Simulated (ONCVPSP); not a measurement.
**Pseudopotential generation for tin: ONCV, PBE, scalar-relativistic.**

ONCVPSP 4.0.1 input, shortened (lines: element, Z, core and valence counts, functional; n l f; lmax; l rc ep ncon nbas qcut; lloc lpopt rc5 dvloc0; l nproj debl; icmod fcfact rcfact), PBE, scalar-relativistic:

```
  Sn 50.00    8    2        4      upf
    1    0    2.00
    2    0    2.00
    2    1    6.00
    3    0    2.00
    3    1    6.00
    3    2   10.00
    4    0    2.00
    4    1    6.00
    4    2   10.00
    5    0    2.00
    2
    0    2.05    0.00    4    7    3.70
    1    2.00    0.06    5    9    3.50
    2    1.70    0.00    3    7    7.40
    4    4    1.30    0.00
    0    1    2.60
    1    1    1.80
    2    2    0.90
    3    3.25    1.45
```

All-electron outer shells of the reference configuration (PBE, scalar-relativistic, ld1.x):

```csv
shell,level (eV),outermost node (bohr),outermost maximum (bohr)
4p,-107.15,0.41,0.79
4d,-43.21,0.39,0.88
5s,-26.09,0.98,1.94
```

(1) Does this generation succeed?

Answers

(1) No. ONCVPSP 4.0.1 stopped with "ERROR pspot: first pseudo wave function has node, program will stop": the optimised pseudo-wave of the first projector has a node, so the radial equation cannot be inverted for a potential. It happened in the s channel.

Run time: the ONCVPSP run behind this lasted 0.28 s of wall time on one thread (processor not recorded).
